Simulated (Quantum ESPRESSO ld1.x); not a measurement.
Results of a calculation; reference values are marked as such.
Task: Ionisation of neutral neptunium, [Rn] 5f4 6d1 7s2, to Np+, [Rn] 5f4 6d1 7s1, under several functionals. Scalar-relativistic Kohn-Sham, spin-polarised, spherical densities, point nucleus; open shells are filled with parallel spins first; ld1.x of Quantum ESPRESSO 7.5. The NIST Atomic Spectra Database gives 6.266 eV (measured). Rank these functionals by the error of their Delta-SCF ionisation energy: LDA (Slater exchange, Perdew-Zunger correlation); LDA (Slater exchange, VWN5 correlation); LDA (Slater exchange, Perdew-Wang correlation) + SIC; LDA (Slater exchange, Perdew-Wang correlation); LDA (Slater exchange, Perdew-Zunger correlation) + SIC; exchange-only LDA.

Result: From best to worst: LDA (Slater exchange, Perdew-Wang correlation) + SIC 6.402 eV (+0.137); LDA (Slater exchange, VWN5 correlation) 6.425 eV (+0.159); LDA (Slater exchange, Perdew-Zunger correlation) + SIC 6.432 eV (+0.166); LDA (Slater exchange, Perdew-Wang correlation) 6.434 eV (+0.169); LDA (Slater exchange, Perdew-Zunger correlation) 6.467 eV (+0.202); exchange-only LDA 5.155 eV (-1.110). Open shells are spherical and high-spin; term and fine-structure splittings are not resolved. Spin-orbit splitting is averaged out at the scalar-relativistic level.

Beside tabulated values, note that scalar-relativistic runs lack spin-orbit coupling.

Time and hardware: 12 timed runs behind this took 1.7 to 10 s of wall time each (median 2.2 s), on one thread (processor not recorded).
